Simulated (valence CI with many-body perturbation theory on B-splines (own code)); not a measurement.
A CI+MBPT run for Fr73+

Calculated by valence CI with perturbative core correlation (CI+MBPT): four valence electrons over a frozen Dirac-Fock core [Ne], radial functions for each j: 6 s, 6 p, 5 d, 3 f, 1 g, with the one-electron correlation potential Σ1 (screened to all orders), the two-electron term Σ2, the three-electron term Σ3, Breit, model QED; selected single and double excitations, second order for the rest, scaled by the run's own slope (own B-spline code, finite nucleus).

Command, and the settings that its task file holds:

```sh
python run_cv.py task.json out
```

```
atom Fr  Z=87  mass_number=223  rms_radius_fm=5.6951
core [Ne]
valence 3s2 3p2
avg = 1
basis = S
breit = 1
cap = 10000
capref = 1200
cscale = 1
de = 0.0
dress = 0
eps = 2e-08
extrap = 1
h = 0.27
hh = 1
l2 = 3
lcore = 6
maxit = 60
n2 = 5
natural = 1
nlev = 20
nno = [3, 3, 3, 2, 1]
nroot = 26
nsp = [3, 3, 2, 1, 0]
pt2 = 1
qed = 1
rpa = 1
s1 = 1
s2 = -1
s3 = 1
screen = 1
tol = 2e-05
whole = 1
```

It took 12 s on 1 thread of Arm Neoverse V1, with other jobs on the host.

Log. The first blocks belong to the next ion, which gives the ionisation energy. Fields: 2J, parity (1 odd), roots, reference size, generating configurations, candidates as configurations/state functions, variational space P, stored matrix elements, Davidson steps; e2 is the range of second-order energies in hartree. The first line gives the box (bohr), its intervals, the orbitals and the steps of their self-consistent field. Window is the range of levels sought, series limit the energy at which the first omitted orbital would enter, core excitation an estimate of the first excitation out of the core, left out the lowest levels not solved, and shifts from estimates the range by which levels moved from their first estimate, all in cm⁻¹.

```
rmax 1.1 intervals 53 orbitals 36 references ['3s2 3p2', '3s2 3p 3d', '3s 3p3', '3s2 3d2', '3s 3p2 3d'] scf 2 t 0.7
2J=1 par=1 roots 2 ref 37 generators 3 cand 894/1308 P 611/897 nnz 0 it 0
2J=1 par=1 roots 2 ref 37 generators 7 cand 539/814 P 717/1063 nnz 0 it 0
   second order: generators 8 cand 433/648 e2 -0.00000 -0.00000
reference levels 484, estimated 104, window 14761771 1/cm; series limit 54309126, core excitation 93342667
2J=0 par=0 roots 3 ref 24 generators 6 cand 1149/1735 P 1915/3023 nnz 8.2e+05 it 3
2J=0 par=0 roots 3 ref 24 generators 10 cand 1265/2083 P 2046/3230 nnz 9.3e+05 it 4
   second order: generators 14 cand 1380/2487 e2 -0.00001 -0.00000
2J=2 par=0 roots 3 ref 41 generators 5 cand 2285/9043 P 1124/3556 nnz 1.5e+06 it 4
2J=2 par=0 roots 3 ref 41 generators 9 cand 2513/10424 P 1899/6594 nnz 4.9e+06 it 5
   second order: generators 12 cand 1999/8372 e2 -0.00002 -0.00001
2J=4 par=0 roots 5 ref 62 generators 9 cand 2783/13981 P 1198/3579 nnz 1.4e+06 it 4
2J=4 par=0 roots 5 ref 62 generators 18 cand 2945/16934 P 2475/9999 nnz 9.4e+06 it 5
   second order: generators 22 cand 1668/10514 e2 -0.00003 -0.00001
2J=4 par=1 roots 7 ref 65 generators 12 cand 3300/17838 P 1114/3583 nnz 1.4e+06 it 4
2J=4 par=1 roots 7 ref 65 generators 19 cand 2979/16817 P 2453/9999 nnz 9.2e+06 it 5
   second order: generators 21 cand 1640/10401 e2 -0.00003 -0.00001
2J=2 par=1 roots 6 ref 53 generators 12 cand 3002/12553 P 1306/3568 nnz 1.3e+06 it 5
2J=2 par=1 roots 6 ref 53 generators 18 cand 2650/11536 P 2575/8592 nnz 6.4e+06 it 7
   second order: generators 19 cand 1863/9200 e2 -0.00002 -0.00000
2J=6 par=1 roots 4 ref 57 generators 7 cand 2684/15827 P 1099/3574 nnz 1.4e+06 it 4
2J=6 par=1 roots 4 ref 57 generators 16 cand 2883/17256 P 2325/9657 nnz 8.7e+06 it 5
   second order: generators 18 cand 1657/11173 e2 -0.00002 -0.00001
2J=6 par=0 roots 2 ref 44 generators 4 cand 2489/14951 P 934/3560 nnz 1.6e+06 it 4
2J=6 par=0 roots 2 ref 44 generators 9 cand 2751/15604 P 1993/9009 nnz 8.4e+06 it 5
   second order: generators 10 cand 1692/10155 e2 -0.00003 -0.00002
2J=0 par=1 roots 3 ref 20 generators 7 cand 1762/3050 P 1843/2912 nnz 7.9e+05 it 3
2J=0 par=1 roots 3 ref 20 generators 10 cand 1515/2658 P 2054/3254 nnz 9.3e+05 it 4
   second order: generators 14 cand 1304/2316 e2 -0.00001 -0.00000
2J=8 par=1 roots 1 ref 38 generators 3 cand 1925/10329 P 947/3542 nnz 1.6e+06 it 4
2J=8 par=1 roots 1 ref 38 generators 5 cand 2159/11532 P 1258/5006 nnz 3.1e+06 it 4
   second order: generators 8 cand 2330/12508 e2 -0.00002 -0.00002
left out: unestimated 21617024, estimated 16485244, shifts from estimates -0 to 80
operators 0.5
```

The Davidson iterations converged. The settings are bad on purpose, so the numbers may not be properties of the ion.

The last digits are not significant, and no measured levels were compared; by estimate large intervals hold to a few tenths of a per cent, small ones and those within an open d or f shell to about a per cent.

| Property | Result |
| --- | --- |
| Valence energy | -1505.782 hartree |
| Ionisation energy | 9895.2 eV (NIST: 9890 ± 90 eV (theoretical)) |
| Reference configurations for the orbitals | 3s2 3p2, 3s2 3p 3d, 3s 3p3, 3s2 3d2, 3s 3p2 3d |
| Radial orbitals | 36 |
| Box radius | 1.139 bohr |
| Largest variational space | 9999 |
| Lowest levels | (3s^2 3p1/2^2) J=0 0.00, (3s^2 3p1/2 3p3/2) J=1 6250.8, (3s^2 3p1/2 3p3/2) J=2 6339.7, (3s 3p1/2^2 3p3/2) J=2 8042.2, (3s 3p1/2^2 3p3/2) J=1 8294.8, (3s^2 3p1/2 3d3/2) J=2 8434.7, (3s^2 3p1/2 3d3/2) J=1 8920.6, (3s^2 3p1/2 3d5/2) J=2 10026, (3s^2 3p1/2 3d5/2) J=3 10043, (3s 3p1/2^2 3d3/2) J=1 10272, (3s 3p1/2^2 3d3/2) J=2 10349, (3s 3p1/2^2 3d5/2) J=3 11815, (3s 3p1/2^2 3d5/2) J=2 11957, (3s^2 3p3/2^2) J=2 12666 × 10³ cm⁻¹ |

Levels are named by their leading jj configuration (3d3/2^4 stands for four electrons in 3d with j = 3/2), which in mixed levels can hold well under half, so a name can repeat and another be missing.
